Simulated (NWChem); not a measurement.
```
        SMILES   formula       geometry optimised at
-  -----------  --------  --------------------------
A    COB(F)C=O  C2H4BFO2  B3LYP/6-31G* (spherical d)
B     C1=NCB1O   C2H4BNO  B3LYP/6-31G* (spherical d)
C  C#CB(F)OC#N   C3HBFNO  B3LYP/6-31G* (spherical d)
D      CBN=C=O   C2H4BNO  B3LYP/6-31G* (spherical d)
```

Task: Rank by dipole moment, lowest first, as NWChem gives it at B3LYP/def2-TZVP. Flexible species stand in one conformer each, which need not be the lowest.

Result: A (0.93 D), D (1.87 D), B (2.65 D), C (3.24 D)
